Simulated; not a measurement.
Species: Hs9+. Configuration: [Rn] 5f13.

Calculated with a radial shooting solver on a logarithmic mesh with Libxc functionals: Dirac Kohn-Sham, PBEsol, spin-unpolarised, spherical densities, finite nucleus; open shells fill j = l - 1/2 first; Fermi nuclear charge, rms radius 5.97 fm (estimated from 0.836 A^(1/3) + 0.57 fm).

Energy parts (hartree):
| part | energy |
|---|---|
| total | -42831.9309 |
| kinetic | 58803.0838 |
| electron-nucleus | -115984.8294 |
| Hartree | 14987.9173 |
| exchange-correlation | -638.1026 |

Orbitals (lengths in bohr, moments of r in powers of bohr; r(90%) holds 90 % of the orbital's charge):
| orbital | occ. | eigenvalue (hartree) | <1/r> | r(90%) | small-component weight |
|---|---|---|---|---|---|
| 1s1/2 | 2 | -6377.985 | 169.8 | 0.0199 | 1.87e-01 |
| 2s1/2 | 2 | -1276.899 | 44.89 | 0.0695 | 4.58e-02 |
| 2p1/2 | 2 | -1242.140 | 45.28 | 0.0590 | 4.64e-02 |
| 2p3/2 | 4 | -917.7455 | 27.52 | 0.0759 | 3.59e-02 |
| 3s1/2 | 2 | -341.9249 | 15.88 | 0.169 | 1.61e-02 |
| 3p1/2 | 2 | -325.1036 | 15.89 | 0.161 | 1.61e-02 |
| 3p3/2 | 4 | -247.3385 | 11.16 | 0.193 | 1.30e-02 |
| 3d3/2 | 4 | -220.9016 | 11.06 | 0.171 | 1.29e-02 |
| 3d5/2 | 6 | -207.0018 | 10.30 | 0.179 | 1.22e-02 |
| 4s1/2 | 2 | -98.88202 | 6.783 | 0.351 | 6.19e-03 |
| 4p1/2 | 2 | -90.76163 | 6.699 | 0.349 | 6.11e-03 |
| 4p3/2 | 4 | -68.93165 | 5.085 | 0.407 | 4.91e-03 |
| 4d3/2 | 4 | -56.22627 | 4.918 | 0.405 | 4.69e-03 |
| 4d5/2 | 6 | -52.56457 | 4.648 | 0.420 | 4.43e-03 |
| 4f5/2 | 6 | -35.84769 | 4.428 | 0.405 | 4.08e-03 |
| 4f7/2 | 8 | -34.78706 | 4.327 | 0.412 | 3.98e-03 |
| 5s1/2 | 2 | -28.12580 | 3.124 | 0.687 | 2.29e-03 |
| 5p1/2 | 2 | -24.57660 | 3.020 | 0.706 | 2.18e-03 |
| 5p3/2 | 4 | -18.49351 | 2.394 | 0.823 | 1.71e-03 |
| 5d3/2 | 4 | -13.30318 | 2.188 | 0.894 | 1.47e-03 |
| 5d5/2 | 6 | -12.41954 | 2.077 | 0.931 | 1.37e-03 |
| 5f5/2 | 6 | -6.38820 | 1.692 | 1.16 | 9.56e-04 |
| 5f7/2 | 7 | -6.21337 | 1.651 | 1.18 | 9.20e-04 |
| 6s1/2 | 2 | -8.43579 | 1.388 | 1.40 | 6.66e-04 |
| 6p1/2 | 2 | -7.18677 | 1.288 | 1.50 | 5.88e-04 |
| 6p3/2 | 4 | -5.88360 | 1.050 | 1.75 | 4.39e-04 |
| 6d3/2 | 0 | -4.29536 | 0.8803 | 2.08 | 3.21e-04 |
| 6d5/2 | 0 | -4.14253 | 0.8457 | 2.15 | 3.03e-04 |
| 7s1/2 | 0 | -3.74921 | 0.6881 | 2.68 | 2.20e-04 |

The highest occupied level is 6p3/2 at -160.10 eV. Summed over all electrons, <r^2> = 30.97 bohr^2, which gives a Langevin (diamagnetic) susceptibility term of -24.5 x 10^-6 cm^3/mol. The density falls to 0.001 e/bohr^3 at r = 2.53 bohr.

Time and hardware: the calculation behind this needed 0.25 s of wall time on one thread (processor not recorded).
